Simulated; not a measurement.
The numbers below are computed, except where a source is named.
All-electron atom: Fm IV in [Rn] 5f11.

Level of theory: scalar-relativistic Kohn-Sham, exchange-only B88, spin-polarised, spherical densities, point nucleus; open shells are filled with parallel spins first (spin-orbit coupling, left out, can overturn this in heavy ions) (a radial shooting solver on a logarithmic mesh with Libxc functionals).

Energy parts (eV):
total: -944996.15
kinetic: 1161686.97
electron-nucleus: -2436162.61
Hartree: 344334.03
exchange: -14854.54

Orbitals (lengths in bohr, moments of r in powers of bohr):
orbital	occ.	eigenvalue (eV)	<r^4>	<r^2>
1s down	1	-143034.8	1.227e-07	0.0002038
1s up	1	-143034.8	1.227e-07	0.0002038
2s up	1	-27660.91	0.00001610	0.003013
2s down	1	-27660.90	0.00001610	0.003013
2p up	3	-22175.85	0.00001624	0.002844
2p down	3	-22175.84	0.00001624	0.002844
3s up	1	-7185.068	0.0005670	0.01936
3s down	1	-7184.618	0.0005669	0.01936
3p up	3	-5693.446	0.0007309	0.02161
3p down	3	-5692.964	0.0007308	0.02161
3d up	5	-4576.411	0.0005719	0.01815
3d down	5	-4576.029	0.0005718	0.01814
4s up	1	-1936.790	0.01099	0.08781
4s down	1	-1936.498	0.01099	0.08782
4p up	3	-1452.089	0.01611	0.1054
4p down	3	-1451.846	0.01610	0.1054
4d up	5	-1026.598	0.01978	0.1140
4d down	5	-1026.324	0.01977	0.1139
4f up	7	-596.3154	0.02009	0.1078
4f down	7	-595.8786	0.02006	0.1077
5s up	1	-467.7307	0.1788	0.3581
5s down	1	-466.3245	0.1780	0.3573
5p up	3	-312.5553	0.3060	0.4642
5p down	3	-310.7585	0.3047	0.4632
5d up	5	-166.8688	0.5861	0.6253
5d down	5	-164.8016	0.5853	0.6243
6s up	1	-89.0364	4.146	1.701
6s down	1	-87.2597	4.239	1.718
6p up	3	-52.3811	10.74	2.690
6p down	3	-51.1402	11.17	2.740
5f up	7	-34.3651	3.692	1.353
5f down	4	-32.3794	4.018	1.394
7s up	0	-24.0182	130.9	9.618
7s down	0	-23.7349	135.4	9.785
6d up	0	-22.8318	60.66	6.158
6d down	0	-22.3101	65.00	6.369

The highest occupied level is 5f down at -32.379 eV. For comparison, the ionisation energy in NIST's Atomic Spectra Database is 39.3 eV (semi-empirical). In exact Kohn-Sham theory the highest level is minus the ionisation energy, but local and semilocal functionals leave it too shallow, through self-interaction and a potential that decays too fast; potentials with the right tail come closer. Spin moment in Bohr magnetons: 3. The density falls to 0.001 e/bohr^3 at r = 3.32 bohr. Summed over all electrons, <r^2> = 48.33 bohr^2, which gives a Langevin (diamagnetic) susceptibility term of -38.3 x 10^-6 cm^3/mol.

Time and hardware: the run behind this took 0.64 s on one thread (processor not recorded).
